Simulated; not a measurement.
Kinetic energies: the exact non-interacting value of the Kohn-Sham orbitals and orbital-free approximations, in hartree. Species: Bh [Rn] 5f14 6d5 7s2; No2+ [Rn] 5f14; Ca19+ 1s1. All-electron calculation, non-relativistic Kohn-Sham, PBE, spin-polarised, spherical densities, point nucleus. Program: a radial shooting solver on a logarithmic mesh with Libxc functionals. Every spin shell is full or empty, so the densities are truly spherical. Functionals are evaluated on that one density, not self-consistently.

\begin{tabular}{lrrr}
functional & Bh & No2+ & Ca19+ \\ \hline
exact & 36733.1 & 32788.0 & 199.869 \\
Thomas-Fermi & 35194 & 31393 & 183.38 \\
von Weizsacker & 11786 & 10692 & 199.87 \\
TF + vW & 46981 & 42084 & 383.25 \\
TF + vW/9 & 36504 & 32581 & 205.59 \\
TF + vW/5 & 37552 & 33531 & 223.35 \\
LC94 & 36749 & 32801 & 204.56 \\
APBEK & 36754 & 32806 & 204.24 \\
revAPBEK & 36797 & 32846 & 206.02 \\
Perdew 92 & 36507 & 32583 & 205.63 \\
Pearson & 36459 & 32539 & 195.40 \\
LKT & 41977 & 37553 & 325.30 \\
PG1 & 40810 & 36494 & 310.70 \\
DePristo-Kress & 36662 & 32724 & 205.98 \\
Ernzerhof & 36570 & 32641 & 213.51 \\
\end{tabular}

Run times: 3 timed runs behind this needed 0.07 to 0.57 s of wall time each, on one thread (processor not recorded).
